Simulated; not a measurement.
Input:

Input:
```yaml
crystal:
  periodic: [false, false, false]
  atoms:
    - {symbol: Al, position_ang: [0.18048716, -0.01767921, -0.15750822]}
    - {symbol: O, position_ang: [1.43648605, -0.16770494, -1.07523069]}
    - {symbol: Br, position_ang: [-1.61817021, 0.19715401, 1.15665474]}
basis:
  gaussian:
    orbitals: def2-TZVP
hamiltonian:
  xc: b3lyp
  dispersion: d3bj
relax: {f_tol: 0.002, max_steps: 150}
```

Problem. Predict the final energy.

Solution. -2891.95448 Eh (B3LYP-D3(BJ)/def2-TZVP). The basis has 116 functions.
